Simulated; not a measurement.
Tl, 81 electrons, occupied as [Xe] 4f14 5d9 6s2 6p1 7p1 (not the ground configuration). Calculated with a radial shooting solver on a logarithmic mesh with Libxc functionals: scalar-relativistic Kohn-Sham, SCAN, spin-polarised, spherical densities, finite nucleus; open shells are filled with parallel spins first (spin-orbit coupling, left out, can overturn this in heavy ions); meta-GGA in the generalised Kohn-Sham scheme; Fermi nuclear charge, rms radius 5.4759 fm.

Normalised radial functions P(r) = r R(r), r in bohr:

```
   r/bohr * 6p up (the largest magnitude, 0.641, reaches the edge; | marks zero)
 0.001036                             *
 0.001462                             *
 0.002062                             *
 0.002908                             *
 0.004102                             *
  0.00574                             |*
 0.008097                             |*
  0.01142                             | *
  0.01611                             | *
  0.02273                             |  *
   0.0318                             |   *
  0.04486                             |  *
  0.06328                             |*
  0.08926                          *  |
   0.1259                        *    |
   0.1776                          *  |
   0.2485                             |    *
   0.3506                             |      *
   0.4945                            *|
   0.6975                  *          |
   0.9839                    *        |
    1.388                             |      *
    1.942                             |                      *
     2.74                             |                          *
    3.864                             |                  *
    5.451                             |        *
    7.689                             | *
    10.85                             *
    15.18                             *
    21.41                             *
     30.2                             *
```

6p up: eigenvalue -7.195 eV, 4 radial nodes at r = 0.0703, 0.202, 0.482, 1.21 bohr, <r> = 3.05 bohr, 90 % of the charge inside 4.53 bohr.

Time and hardware: the calculation behind this took 0.29 s of wall time on one thread (processor not recorded).
